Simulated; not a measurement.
Reaction (redistribution): `COB[SiH2][SiH3]` + `[OH][GeH2][SiH2][SiH3]` → `[SiH3][SiH2][GeH2][SiH2][SiH3]` + `COBO`

Computed with an electronic-structure code on PBE0-D4/def2-TZVP structures; ΔE is electronic, products minus reactants. CCSD(T)/CBS adds triple-zeta CCSD(T) − MP2 to the extrapolated MP2 energy (def2 sets, frozen cores). For Ge outer-core shells are correlated without core-valence functions, which leaves a few kJ/mol of doubt a bond. Scalar relativity is left out up to krypton. One conformer a species, not always the lowest.

```json
{"species": "`COB[SiH2][SiH3]`", "HF/CBS(def2) energy (Eh)": "-720.64128"}
{"species": "`[OH][GeH2][SiH2][SiH3]`", "HF/CBS(def2) energy (Eh)": "-2732.89735"}
{"species": "`[SiH3][SiH2][GeH2][SiH2][SiH3]`", "HF/CBS(def2) energy (Eh)": "-3238.20893"}
{"species": "`COBO`", "HF/CBS(def2) energy (Eh)": "-215.38986"}
```

Task: Work out ΔE.

Result: ΔE = (-3238.20893) + (-215.38986) − (-720.64128) − (-2732.89735) = -0.06016 Eh = -158.0 kJ/mol. CCSD(T)/CBS gives -168.0 kJ/mol.

Largest T1 diagnostic among the species: 0.015.

From PBE to PBE0 (25 % exact exchange), in def2-TZVPP and without D4, ΔE moves by −7.0 kJ/mol. The D4 term adds −10.6 kJ/mol with B3LYP and −6.4 kJ/mol with PBE0; it sums over pairs of atoms, weighted by their polarisabilities, and B3LYP, whose exchange is more repulsive, gets the larger term. In def2-TZVPP, CCSD(T) changes the Hartree–Fock value by −5.8 kJ/mol (the triples alone add −0.1 kJ/mol) and MP2 changes it by −10.9 kJ/mol.

B3LYP here is the variant with VWN-RPA as its local correlation; programs differ in this.

Wall times of runs on species here (9 to 17 atoms): PBE0-D4/def2-TZVPP single point (4 runs), 1.9 to 4.3 s each on 2 to 4 threads, plus one NVIDIA H100 GPU for one of the runs; PBE0-D4/def2-TZVP vibrational analysis (2 runs), 74 s to 3.4 min each on 2 to 4 threads. They ran on Arm Neoverse V2 or Intel Xeon Platinum 8259CL (where recorded). Some hosts and some GPUs were shared, so the times are rough. The program was a development build.
